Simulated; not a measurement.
The numbers below are computed, except where a source is named.
The nobelium ion No2+, 100 electrons, occupied as [Xe] 4f14 5d10 5f14 6s1 6p6 7s1 (not the ground configuration).

Level of theory: Dirac Kohn-Sham, LDA (Slater exchange, Perdew-Zunger correlation), spin-unpolarised, spherical densities, finite nucleus; Fermi nuclear charge, rms radius 5.9 fm (estimated from 0.836 A^(1/3) + 0.57 fm) (a radial shooting solver on a logarithmic mesh with Libxc functionals).

Energy parts (hartree):
part                       energy
total                 -36738.9249
kinetic                47960.9337
electron-nucleus      -97572.0486
Hartree                13436.9144
exchange-correlation    -564.7244

Orbitals (lengths in bohr, moments of r in powers of bohr; r(90%) holds 90 % of the orbital's charge):
| orbital | occ. | eigenvalue (hartree) | r(90%) | <r^4> | small-component weight |
|---|---|---|---|---|---|
| 1s1/2 | 2 | -5489.751 | 0.0218 | 1.111e-07 | 1.63e-01 |
| 2s1/2 | 2 | -1068.604 | 0.0765 | 0.00001421 | 3.92e-02 |
| 2p1/2 | 2 | -1036.367 | 0.0654 | 7.790e-06 | 3.95e-02 |
| 2p3/2 | 4 | -798.2553 | 0.0810 | 0.00001799 | 3.18e-02 |
| 3s1/2 | 2 | -278.7198 | 0.186 | 0.0005052 | 1.36e-02 |
| 3p1/2 | 2 | -263.4764 | 0.178 | 0.0004176 | 1.37e-02 |
| 3p3/2 | 4 | -207.1575 | 0.207 | 0.0007655 | 1.14e-02 |
| 3d3/2 | 4 | -183.0787 | 0.184 | 0.0004710 | 1.13e-02 |
| 3d5/2 | 6 | -172.4223 | 0.191 | 0.0005553 | 1.07e-02 |
| 4s1/2 | 2 | -75.48726 | 0.387 | 0.009771 | 5.16e-03 |
| 4p1/2 | 2 | -68.30638 | 0.387 | 0.009645 | 5.07e-03 |
| 4p3/2 | 4 | -52.87424 | 0.442 | 0.01646 | 4.18e-03 |
| 4d3/2 | 4 | -41.52472 | 0.442 | 0.01626 | 3.96e-03 |
| 4d5/2 | 6 | -38.81728 | 0.458 | 0.01867 | 3.76e-03 |
| 4f5/2 | 6 | -23.84384 | 0.448 | 0.01692 | 3.42e-03 |
| 4f7/2 | 8 | -23.08268 | 0.455 | 0.01806 | 3.34e-03 |
| 5s1/2 | 2 | -18.03451 | 0.770 | 0.1556 | 1.83e-03 |
| 5p1/2 | 2 | -15.01389 | 0.797 | 0.1775 | 1.72e-03 |
| 5p3/2 | 4 | -10.92537 | 0.915 | 0.3089 | 1.38e-03 |
| 5d3/2 | 4 | -6.50526 | 1.02 | 0.4667 | 1.15e-03 |
| 5d5/2 | 6 | -5.90591 | 1.06 | 0.5484 | 1.07e-03 |
| 5f5/2 | 6 | -1.03538 | 1.60 | 3.170 | 5.99e-04 |
| 5f7/2 | 8 | -0.94650 | 1.67 | 3.755 | 5.67e-04 |
| 6s1/2 | 1 | -3.10427 | 1.71 | 3.729 | 4.44e-04 |
| 6p1/2 | 2 | -2.18657 | 1.91 | 5.842 | 3.60e-04 |
| 6p3/2 | 4 | -1.54439 | 2.31 | 12.44 | 2.46e-04 |
| 6d3/2 | 0 | -0.61213 | 3.56 | 67.79 | 1.05e-04 |
| 6d5/2 | 0 | -0.57339 | 3.76 | 83.51 | 9.33e-05 |
| 7s1/2 | 1 | -0.67591 | 4.29 | 145.5 | 7.01e-05 |
| 7p1/2 | 0 | -0.49281 | 5.07 | 284.2 | 5.09e-05 |
| 7p3/2 | 0 | -0.41158 | 5.83 | 497.5 | 4.07e-05 |

The highest occupied level is 7s1/2 at -18.392 eV. The density falls to 0.001 e/bohr^3 at r = 4.05 bohr.

The run behind this needed 0.26 s of wall time on one thread (processor not recorded).
